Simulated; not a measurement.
Input:

Input:
```yaml
crystal:
  periodic: [false, false, false]
  atoms:
    - {symbol: B, position_ang: [-0.00000000, -0.00000000, -0.78099334]}
    - {symbol: F, position_ang: [0.00000000, 0.00000000, 0.43388519]}
basis:
  gaussian:
    orbitals: def2-TZVPD
hamiltonian:
  xc: {name: r2SCAN}
total_charge: 2
```

Task: What final total energy does it print?

Result: -123.39762 Eh (r2SCAN/def2-TZVPD). The basis has 77 functions.

This state (charge 2, singlet) is run at the relaxed geometry of the species with charge 1 and multiplicity 2.
